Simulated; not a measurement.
C2H8BFSi, SMILES `BC(F)C[SiH3]` at its PBE0-D4/def2-TZVP geometry, where that method's forces vanish. Charge 0, multiplicity 1.

```csv
atom,x (Å),y (Å),z (Å)
B1,-1.3225,-0.6700,1.4922
C2,-0.4810,0.4622,0.8709
F3,0.7349,0.7175,1.5081
C4,-0.2213,-0.2439,-0.4760
Si5,1.3662,0.3774,-1.2954
H6,-0.7885,-1.4919,2.1738
H7,-2.4651,-0.7844,1.1628
H8,-0.9579,1.4274,0.6900
H9,-0.1191,-1.3350,-0.3612
H10,-1.0603,-0.0697,-1.1533
H11,1.3527,1.8618,-1.3361
H12,1.3880,-0.1453,-2.6886
H13,2.5739,-0.1062,-0.5872
```

For each bond, give half the difference of the two atoms' forces along it (eV/Å; positive pushes the atoms apart) under PBE-D4, r2SCAN-D4, B3LYP-D4, ωB97M-V in def2-TZVPP. (Estimate.)

The program gave:
```json
{"bond": "B1–C2", "length (Å)": "1.541", "PBE-D4": "-0.15", "r2SCAN-D4": "-0.08", "B3LYP-D4": "-0.02", "ωB97M-V": "0.06"}
{"bond": "B1–H6", "length (Å)": "1.194", "PBE-D4": "0.09", "r2SCAN-D4": "-0.03", "B3LYP-D4": "-0.12", "ωB97M-V": "-0.14"}
{"bond": "B1–H7", "length (Å)": "1.195", "PBE-D4": "0.05", "r2SCAN-D4": "-0.03", "B3LYP-D4": "-0.11", "ωB97M-V": "-0.12"}
{"bond": "C2–F3", "length (Å)": "1.396", "PBE-D4": "0.54", "r2SCAN-D4": "0.39", "B3LYP-D4": "0.44", "ωB97M-V": "0.28"}
{"bond": "C2–C4", "length (Å)": "1.543", "PBE-D4": "0.03", "r2SCAN-D4": "0.10", "B3LYP-D4": "0.13", "ωB97M-V": "0.12"}
{"bond": "C2–H8", "length (Å)": "1.092", "PBE-D4": "0.08", "r2SCAN-D4": "-0.08", "B3LYP-D4": "-0.14", "ωB97M-V": "-0.16"}
{"bond": "C4–Si5", "length (Å)": "1.891", "PBE-D4": "0.07", "r2SCAN-D4": "0.01", "B3LYP-D4": "0.06", "ωB97M-V": "0.00"}
{"bond": "C4–H9", "length (Å)": "1.102", "PBE-D4": "0.09", "r2SCAN-D4": "-0.03", "B3LYP-D4": "-0.09", "ωB97M-V": "-0.07"}
{"bond": "C4–H10", "length (Å)": "1.092", "PBE-D4": "0.07", "r2SCAN-D4": "-0.04", "B3LYP-D4": "-0.09", "ωB97M-V": "-0.06"}
{"bond": "Si5–H11", "length (Å)": "1.485", "PBE-D4": "0.06", "r2SCAN-D4": "-0.03", "B3LYP-D4": "-0.07", "ωB97M-V": "-0.10"}
{"bond": "Si5–H12", "length (Å)": "1.488", "PBE-D4": "0.07", "r2SCAN-D4": "-0.03", "B3LYP-D4": "-0.09", "ωB97M-V": "-0.10"}
{"bond": "Si5–H13", "length (Å)": "1.481", "PBE-D4": "0.06", "r2SCAN-D4": "-0.03", "B3LYP-D4": "-0.08", "ωB97M-V": "-0.11"}
```

B3LYP here is the variant with VWN-RPA as its local correlation; programs differ in this.

Wall times of runs on this molecule (13 atoms): PBE-D4/def2-TZVPP single point, 4.8 s; PBE0-D4/def2-TZVPP single point, 6.5 s; r2SCAN-D4/def2-TZVPP single point, 10 s; B97M-V/def2-TZVPP single point, 19 s; PBE0-D4/def2-TZVP relaxation, 96 s; PBE0-D4/def2-TZVP vibrational analysis, 5.4 min. They ran on 4 threads (processor not recorded). The program was a development build.
